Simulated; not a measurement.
Worked example: BClF2 + Si(CH3)(SiH3)Cl → BF2 + Si(CH3)(SiH3)Cl2

Species: BClF2 `FB(F)Cl`, singlet; Si(CH3)(SiH3)Cl, doublet; BF2 `F[B]F`, doublet; Si(CH3)(SiH3)Cl2, singlet. A radical takes Cl: the energy is the difference in strength between the B–Cl bond broken and the Si–Cl bond made.

Shapes, held fixed at every level: PBE0-D4/def2-TZVP. Programs: an electronic-structure code. The zero-point and thermal change to 298 K, harmonic and unscaled (PBE0-D4/def2-TZVP), is -1.7 kJ/mol.

At CCSD(T)/CBS estimate; 1 Eh = 2625.50 kJ/mol:

| species | energy (Eh) |
| --- | --- |
| BClF2 | -684.319260 |
| Si(CH3)(SiH3)Cl | -1079.604877 |
| BF2 | -224.411243 |
| Si(CH3)(SiH3)Cl2 | -1539.494308 |

Work out ΔH(298 K) of the reaction at this level.


1. Products less reactants: (-224.411243) + (-1539.494308) − [(-684.319260) + (-1079.604877)] = 0.018586 Eh = +48.8 kJ/mol.
2. With the thermal change: +48.8 + (-1.7) = +47.1 kJ/mol.

Other levels give +44.0 (MP2/def2-TZVPP) to +75.6 kJ/mol (CCSD/def2-SVP). No measured value is set beside it here. Open shells run unrestricted. The CBS estimate extrapolates MP2 from def2-TZVPP and def2-QZVPP and adds CCSD(T) − MP2 in the triple-zeta set, cores frozen.

Time and hardware: 28 of the runs behind this (inputs of 3 to 11 atoms) needed 0.55 s to 19 min of wall time each (median 5.5 s), on 2 to 4 threads of Arm Neoverse V2 (where recorded). Some hosts were shared, so the times are rough. The program was a development build.
